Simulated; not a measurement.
The numbers below are computed, except where a source is named.
Exchange energies: the exact (Fock) value of the Kohn-Sham orbitals and density-functional approximations, in hartree. Species: Ca [Ar] 4s2; Bk4+ [Rn] 5f7; Sc3+ [Ar]. Level of theory: non-relativistic Kohn-Sham, PBE, spin-polarised, spherical densities, point nucleus (a radial shooting solver on a logarithmic mesh with Libxc functionals). Every spin shell is full or empty, so the densities are truly spherical. Functionals are evaluated on that one density, not self-consistently.

[
 {"functional": "exact", "Ca": "-35.1892", "Bk4+": "-469.253", "Sc3+": "-37.3084"},
 {"functional": "LDA", "Ca": "-32.598", "Bk4+": "-452.80", "Sc3+": "-34.563"},
 {"functional": "RPBE", "Ca": "-35.184", "Bk4+": "-468.10", "Sc3+": "-37.273"},
 {"functional": "SOGGA", "Ca": "-34.033", "Bk4+": "-461.35", "Sc3+": "-36.068"},
 {"functional": "B86b", "Ca": "-35.227", "Bk4+": "-469.11", "Sc3+": "-37.318"},
 {"functional": "EV93", "Ca": "-35.506", "Bk4+": "-466.58", "Sc3+": "-37.602"},
 {"functional": "TPSS", "Ca": "-35.249", "Bk4+": "-466.97", "Sc3+": "-37.355"},
 {"functional": "revTPSS", "Ca": "-34.996", "Bk4+": "-465.03", "Sc3+": "-37.089"},
 {"functional": "SCAN", "Ca": "-35.285", "Bk4+": "-469.23", "Sc3+": "-37.418"}
]

Time and hardware: 3 timed runs behind this took 0.14 to 0.36 s of wall time each, on one thread (processor not recorded).
